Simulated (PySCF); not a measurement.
## How methods differ on the ionisation energy of Ra⁷³⁺

Ra⁷³⁺ [Ne] 3s2 3p3 (4S) → Ra⁷⁴⁺ [Ne] 3s2 3p2 (3P), as a difference of total energies. Calculation: PySCF 2.14, in an even-tempered Gaussian basis (17 s from 25 bohr⁻², ratio 2.5; 12 p from 32 bohr⁻², ratio 2.5; 4 d from 120 bohr⁻², ratio 2.7; 4 f from 180 bohr⁻², ratio 2.7); scalar relativity by spin-free X2C-1e. Correlated levels: outer shells: 1s2 frozen; virtual orbitals above 40 to 60 times the deepest correlated orbital energy dropped. The calculations carry no spin-orbit coupling.

| method | ionisation energy (eV) |
| --- | --- |
| UHF | 9473.7 |
| MP2 (outer shells) | 9474.5 |
| SCS-MP2 (outer shells) | 9474.2 |
| CCSD (outer shells) | 9474.5 |
| CCSD(T) (outer shells) | 9474.5 |

Spin-orbit coupling is strong in these open shells (close to jj coupling). The scalar numbers leave it out and a first-order estimate fails, so it can dominate the gap to the real levels.

The ground level that NIST lists for one species does not belong to the high-spin term computed here, so part of any gap is the choice of state.

Breit and QED terms and the two-electron picture change are absent.

For comparison: 9200 ± 90 eV (theoretical estimate listed by NIST; NIST Atomic Spectra Database, ionization energies).
